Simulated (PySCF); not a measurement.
**trans-Ru(SiH3)2(CO)4: computed shieldings and shifts**

trans-Ru(SiH3)2(CO)4, C4H6O4RuSi2, point group C1.

Geometry:
```tsv
atom	x (Å)	y (Å)	z (Å)
Ru1	-0.003	-0.004	0.003
Si2	-0.012	-0.011	2.491
H3	-1.385	-0.218	3.056
H4	0.495	1.278	3.065
H5	0.850	-1.099	3.057
Si6	0.010	0.017	-2.484
H7	-0.317	-1.324	-3.069
H8	1.343	0.415	-3.044
H9	-0.991	0.981	-3.044
C10	1.932	-0.021	0.018
O11	3.070	-0.031	0.021
C12	-1.937	0.012	-0.023
O13	-3.075	0.019	-0.035
C14	0.014	1.931	0.010
O15	0.025	3.069	0.018
C16	-0.019	-1.938	0.009
O17	-0.028	-3.076	0.011
```

GIAO calculations in PySCF on the PBE0-D3(BJ)/def2-SVP structure: isolated species, scalar relativity only through the core potential, equivalent atoms averaged; basis pcSseg-1 (def2-TZVP on Ru).

Q: Give the isotropic shieldings (ppm) with PBE0, wB97X-D.

A: 
| atoms | environment | PBE0 | wB97X-D |
| --- | --- | --- | --- |
| Si2/Si6 | silicon bonded to Ru, 3 H | 440.3 | 442.3 |
| O11/O13/O15/O17 | oxygen bonded to C | -105.8 | -106.9 |
| C10/C12/C14/C16 | carbon bonded to O, Ru | -39.1 | -39.9 |
| H3/H4/H5/H7/H8/H9 | hydrogen on a silicon bonded to Ru | 27.47 | 27.63 |
| HOMO–LUMO gap (eV) | – | 5.18 | 8.57 |

Q: And the chemical shifts, against references computed in the same way?

A: 
```
            atoms  nucleus, reference   PBE0  wB97X-D
          Si2/Si6           ²⁹Si, TMS  -88.3    -89.3
  O11/O13/O15/O17            ¹⁷O, H2O  440.4    440.1
  C10/C12/C14/C16            ¹³C, TMS  223.5    224.4
H3/H4/H5/H7/H8/H9             ¹H, TMS   3.80     3.75
```

Q: Which part of the shielding of Si2/Si6 depends on the functional?

A: Diamagnetic: PBE0 878, wB97X-D 878 ppm; paramagnetic: PBE0 -438, wB97X-D -436 ppm. The diamagnetic part, set mainly by inner electrons, hardly moves; the paramagnetic part goes with low-lying magnetically allowed excitations and carries the spread.

Ru is described by an effective core potential, so it has no shielding of its own here; spin–orbit effects on the atoms bonded to it, which can be large, are absent, and the values of these neighbours are rough. Unscaled 17O shifts of doubly bonded oxygen tend to come out too high, by tens of ppm or more. Experimental scales use liquid or dissolved standards, which lie at an offset from isolated H2O (liquid H2O: subtract about 36 ppm).

Wall time of the runs with 17 atoms in the input: wB97X-D/pcSseg-1 Ru:def2-TZVP NMR shielding, 91 s; PBE0/pcSseg-1 Ru:def2-TZVP NMR shielding, 1.7 min. They ran on one thread of AMD EPYC 7R43. This isn't a like-for-like benchmark. The hosts were shared with other jobs, which can slow a run.
